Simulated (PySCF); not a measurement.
These are PBE-D3(BJ)/def2-TZVP in PySCF values and carry that method's errors. Isolated molecules, 0 K electronic values unless said otherwise. 

Reference species (SMILES): `C(=C=C)[SiH3]` (neutral, multiplicity 1).

```json
{
 "dipole_moment": "0.55 D",
 "LUMO": "-1.24 eV"
}
```

Changed species: `C1[Si](=C)C1`.

Question: Predict the effect on the dipole moment and LUMO.

Answer: the dipole moment rises by 0.80 D, to 1.35 D; the LUMO decreases by 0.22 eV, to -1.46 eV.
